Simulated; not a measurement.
`[BH2][Zn][SiH2][ZnH]` + `[NH2][AlH2]` → `[BH2][Zn][NH2]` + `[AlH2][SiH2][ZnH]` at 600 K and 1 bar (redistribution).

Computed with an electronic-structure code on PBE0-D4/def2-TZVP structures; ΔE is electronic, products minus reactants. CCSD(T)/CBS is the MP2 limit (def2-TZVPP, def2-QZVPP) plus CCSD(T) − MP2 in def2-TZVPP, frozen cores. This one scheme is used for every species. Scalar relativity is left out up to krypton. Each species was taken in one conformer, which may not be the lowest.

```csv
species,CCSD(T)/CBS energy (Eh),H − E (kJ/mol),S (J/(mol·K))
`[BH2][Zn][SiH2][ZnH]`,-3873.57563,178.6,502.5
`[NH2][AlH2]`,-299.14566,138.4,304.9
`[BH2][Zn][NH2]`,-1860.24610,162.5,381.5
`[AlH2][SiH2][ZnH]`,-2312.44185,153.2,439.1
```

H − E and S are ideal-gas, rigid-rotor, harmonic terms from PBE0-D4/def2-TZVP, for one conformer and one mirror image of each species. 1 Eh = 2625.50 kJ/mol, R = 8.31446 J/(mol·K).

Problem. By hand: ΔE, ΔH, ΔS and ΔG.

Solution. ΔE = (-1860.24610) + (-2312.44185) − (-3873.57563) − (-299.14566) = 0.03334 Eh = 87.5 kJ/mol. Δ(H − E) = 162.5 + 153.2 − 178.6 − 138.4 = -1.3, so ΔH = 86.2 kJ/mol. ΔS = 381.5 + 439.1 − 502.5 − 304.9 = 13.2 J/(mol·K). ΔG = 86.2 − 600 × (13.2)/1000 = 78.3 kJ/mol.

Problem. By hand: the equilibrium constant, and the temperature at which ΔG would vanish if ΔH and ΔS stayed fixed.

Solution. log₁₀ K = −ΔG/(RT ln 10) = -6.8. ΔG = 0 at ΔH/ΔS = 6530 K, far beyond where these terms or the molecules hold.

The number of gas molecules stays the same, so ΔS is small and ΔH decides. A doubt of 5 kJ/mol in ΔE shifts log₁₀ K by 0.4 here. Other conformers and mirror images would add mixing entropy, several J/(mol·K) or more a flexible species. Modes under 60 cm⁻¹, often nearly free rotors, make the harmonic entropy too high. These are equilibria of isolated gas molecules and say nothing of rates. Largest T1 diagnostic: 0.016 (customary marks: 0.02 for closed shells, 0.045 for open ones).

Wall times of runs on species here (6 to 9 atoms): PBE0-D4/def2-TZVPP single point (4 runs), 1.5 to 2.8 s each on 2 to 4 threads, plus one NVIDIA H100 GPU for one of the runs; CCSD(T)/def2-TZVPP single point, 8 s on 2 threads; PBE0-D4/def2-TZVP vibrational analysis (4 runs), 39 to 93 s each on 2 to 4 threads, plus one NVIDIA H100 GPU for one of the runs; CCSD(T)/def2-QZVPP single point, 77 s on 2 threads. They ran on various AMD EPYC and Arm Neoverse processors (where recorded). Some hosts and some GPUs were shared, and the program was a development build.
